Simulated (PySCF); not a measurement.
## Basis-set dependence of population analyses: `FC(F)(F)Br`

Compound: CBrF3.
Cartesian coordinates in Å at the PBE0-D3(BJ)/def2-SVP level; atoms count from 1:
```xyz
5
CBrF3 angstrom
F     -0.5806   -0.6057   -1.0727
C     -0.1158    0.0041   -0.0009
F     -0.5958   -0.5922    1.0718
F     -0.5220    1.2574   -0.0114
Br     1.8142   -0.0636    0.0132
```

PBE0 throughout (PySCF), one geometry, spherical d and f functions. Geometry: PBE0-D3(BJ)/def2-SVP; no solvent, vibrations or thermal averaging. The calculation is non-relativistic, for bromine too. Atoms taken as equivalent share a column and are averaged.

Mulliken charges (e):

```json
{"basis": "STO-3G", "functions": "38", "F1/F3/F4": "-0.082", "C2": "+0.303", "Br5": "-0.058"}
{"basis": "6-31G", "functions": "63", "F1/F3/F4": "-0.229", "C2": "+0.491", "Br5": "+0.197"}
{"basis": "cc-pVDZ", "functions": "83", "F1/F3/F4": "-0.123", "C2": "+0.409", "Br5": "-0.040"}
{"basis": "6-31G*", "functions": "88", "F1/F3/F4": "-0.254", "C2": "+0.809", "Br5": "-0.046"}
{"basis": "def2-SVP", "functions": "88", "F1/F3/F4": "-0.141", "C2": "+0.492", "Br5": "-0.070"}
{"basis": "def2-TZVP", "functions": "172", "F1/F3/F4": "-0.119", "C2": "+0.406", "Br5": "-0.048"}
```

IAO charges (e):

| basis | functions | F1/F3/F4 | C2 | Br5 |
| --- | --- | --- | --- | --- |
| STO-3G | 38 | -0.114 | +0.354 | -0.011 |
| 6-31G | 63 | -0.225 | +0.649 | +0.027 |
| cc-pVDZ | 83 | -0.244 | +0.746 | -0.016 |
| 6-31G* | 88 | -0.245 | +0.750 | -0.016 |
| def2-SVP | 88 | -0.245 | +0.745 | -0.009 |
| def2-TZVP | 172 | -0.255 | +0.765 | -0.001 |

Which scheme is steadiest as the basis changes?

Largest range over the bases for any column: IAO 0.41 e, Mulliken 0.51 e. IAO charges move least and Mulliken charges most, counted in e. Without the minimal STO-3G basis the ranges are IAO 0.12, Mulliken 0.40 e.

How much do the charges still move between the two largest bases, def2-SVP and def2-TZVP?

At most, over all atoms: Mulliken 0.086 e, IAO 0.020 e.

What do the same runs give for the total energy, the frontier levels and the dipole moment?

| basis | energy (Eh) | HOMO (eV) | LUMO (eV) | μ (D) |
| --- | --- | --- | --- | --- |
| STO-3G | -2878.3295 | -5.62 | 4.06 | 1.05 |
| 6-31G | -2910.6855 | -9.27 | -1.10 | 0.48 |
| cc-pVDZ | -2911.1563 | -8.98 | -0.51 | 0.17 |
| 6-31G* | -2910.8512 | -8.97 | -0.69 | 0.04 |
| def2-SVP | -2910.5966 | -9.05 | -0.53 | 0.30 |
| def2-TZVP | -2911.3188 | -9.17 | -0.85 | 0.31 |

The dipole is fixed by the density alone, so its range of 1.01 D shows that the density itself changes with the basis, not only its division among atoms.

Wall times with 5 atoms in the input: PBE0/STO-3G NMR shielding, 1.9 s; PBE0/6-31G NMR shielding, 4 s; PBE0/def2-SVP NMR shielding, 4.9 s; PBE0/6-31G* NMR shielding, 5.5 s; PBE0/cc-pVDZ NMR shielding, 5.5 s; PBE0/def2-TZVP NMR shielding, 12 s. They ran on one thread of Arm Neoverse V1. The times give a sense of scale, and aren't a controlled comparison. The hosts were shared with other jobs.
